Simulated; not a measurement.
Exchange energies: the exact (Fock) value of the Kohn-Sham orbitals and density-functional approximations, as 100 (|E| - |E exact|)/|E exact|, negative where the magnitude is too small. Species: Ta5+ [Xe] 4f14; Th4+ [Rn]; Tc7+ [Kr]; Ca [Ar] 4s2. All-electron calculation, non-relativistic Kohn-Sham, exchange-only B88, spin-polarised, spherical densities, point nucleus. Program: a radial shooting solver on a logarithmic mesh with Libxc functionals. Every spin shell is full or empty, so the densities are truly spherical. Functionals are evaluated on that one density, not self-consistently.

functional,Ta5+,Th4+,Tc7+,Ca
exact (hartree),-294.498,-414.705,-121.028,-35.1725
LDA,-3.85,-3.66,-5.30,-7.36
RPBE,-0.07,-0.27,-0.24,-0.01
PW86,-0.20,-0.47,-0.12,+0.46
WC,-0.51,-0.64,-0.97,-1.41
B86b,+0.16,-0.05,-0.02,+0.11
EV93,-0.32,-0.59,-0.18,+0.90
r2SCAN,-0.05,-0.24,-0.08,-0.02
MVS,+0.17,+0.02,+0.01,-0.21

Timing: 4 timed runs behind this took 0.22 to 0.4 s of wall time each, on one thread (processor not recorded).
